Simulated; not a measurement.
Task: All-electron atom: the actinium ion Ac8+ in [Hg] 6p1 (the NIST ground configuration). Method: Dirac Kohn-Sham, relativistic LDA (MacDonald-Vosko exchange, VWN5 correlation), spin-unpolarised, spherical densities, finite nucleus; open shells fill j = l - 1/2 first; Fermi nuclear charge, rms radius 5.6697 fm; computed with a radial shooting solver on a logarithmic mesh with Libxc functionals.

Spin-orbit splittings of the eigenvalues, e(l+1/2) - e(l-1/2), with zeta = 2 splitting/(2l+1) and mean radii in bohr:

shell  occ.  splitting (eV)  zeta (eV)  <r> j=l-1/2  <r> j=l+1/2
2p        6            3200       2133      0.04856      0.05832
3p        6           731.7      487.8       0.1460       0.1636
3d       10               ?          ?       0.1413       0.1466
4p        6           187.9      125.3       0.3375       0.3733
4d       10           35.07      14.03       0.3714       0.3823
4f       14           8.882      2.538       0.3758       0.3813
5p        6           42.89      28.59       0.7464       0.8247
5d       10           6.391      2.556       0.9305       0.9575
6p        1           9.683      6.455        1.606        1.745

Estimate the 3d splitting.

Result: 152.0 eV (zeta = 60.79 eV).

The run behind this needed 0.16 s of wall time on one thread (processor not recorded).
